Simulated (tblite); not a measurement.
C7H8NP.
Geometry (GFN2-xTB, Å), atoms numbered from 1 in this order:
```
atom  x, y, z in Å
C1     4.211    0.410    0.753
C2     3.089    0.018    0.575
C3     1.785   -0.463    0.380
C4     0.789    0.240   -0.252
N5    -0.379   -0.434   -0.332
C6    -1.587    0.128   -0.882
C7    -2.392    0.862    0.190
C8    -0.321   -1.658    0.242
P9     1.207   -2.061    0.909
H10    5.188    0.759    0.905
H11    0.871    1.228   -0.671
H12   -1.315    0.820   -1.684
H13   -2.186   -0.681   -1.310
H14   -1.806    1.674    0.613
H15   -3.300    1.273   -0.242
H16   -2.662    0.178    0.992
H17   -1.200   -2.279    0.235
```

Level: GFN2-xTB in tblite, geometry and Hessian alike; calculated harmonic values, unscaled, isolated species. Errors from tens to a few hundred cm⁻¹ against measured bands are possible. One conformer, not necessarily the lowest.

Harmonic wavenumbers (cm⁻¹): 41.6, 97.4, 117.6, 152.1, 195.5, 333.9, 336.4, 350.1, 422.0, 472.9, 476.3, 537.3, 590.7, 638.5, 639.1, 712.5, 736.6, 763.3, 824.8, 942.1, 946.1, 1041.6, 1086.7, 1099.3, 1144.1, 1174.8, 1205.0, 1241.0, 1323.7, 1398.8, 1410.7, 1420.9, 1466.0, 1486.6, 1495.9, 1502.9, 2250.0, 2962.5, 2970.0, 3042.4, 3046.2, 3051.9, 3112.8, 3117.9, 3398.7.

A = 2756, B = 902.7, C = 723.4 MHz; mass 137.039 u (most abundant isotopes); point group C1, symmetry number 1.

Question: What is the zero-point energy?

Answer: Half the sum of the wavenumbers: 28389 cm⁻¹ = 339.60 kJ/mol.

Question: Entropy at 500 K, 1 bar (ideal gas, RRHO, classical rotation)?

Answer: Translation 180.97, rotation 130.17, vibration 189.12: S = 500.2 J/(mol K).

Question: And Cp and H(500 K) − H(0)?

Answer: Cp = 222.57 J/(mol K), of which vibrations give 189.32 (their classical limit is 45 R = 374.2); H(500 K) − H(0) = 65.93 kJ/mol without the zero-point energy, 49.30 from vibrations.

Question: Which modes carry the vibrational entropy at 500 K?

Answer: 41.6 cm⁻¹: 25.97; 97.4 cm⁻¹: 18.92; 117.6 cm⁻¹: 17.36; 152.1 cm⁻¹: 15.25; 195.5 cm⁻¹: 13.21; 333.9 cm⁻¹: 8.96 J/(mol K); the other 39 give 89.45 together.

Question: How do the functions run with temperature in this model?

Answer: 
```tsv
T (K)	S (J/(mol K))	Cp (J/(mol K))	H − H(0) (kJ/mol)	G − H(0) (kJ/mol)	ln q(vib)
50	245.9	51.7	2.04	-10.26	0.47
100	288.1	71.8	5.13	-23.68	1.49
298.15	403.4	153.9	27.51	-92.76	6.07
373.15	441.0	182.3	40.14	-124.44	7.86
750	601.7	277.2	128.95	-322.34	16.65
1000	686.6	312.3	202.94	-483.68	21.98
```

q(vib) and H(0) count from the zero-point level.

Question: What must be added to the electronic energy to get the Gibbs energy at 500 K and 1 bar?

Answer: ZPE + [H(500 K) − H(0)] − T·S = 339.60 + 65.93 − 250.12 = 155.41 kJ/mol.

Hindered rotation and anharmonicity are outside this model. Other conformers, if any are populated, would add a mixing term that is left out. The structure is chiral; the term R ln 2 for an equal mix with its mirror image is left out.

Cost: the GFN2-xTB harmonic vibrations run behind this (17 atoms in its input) took 0.54 s on one thread of Arm Neoverse V2. The host was shared, so the time is rough.
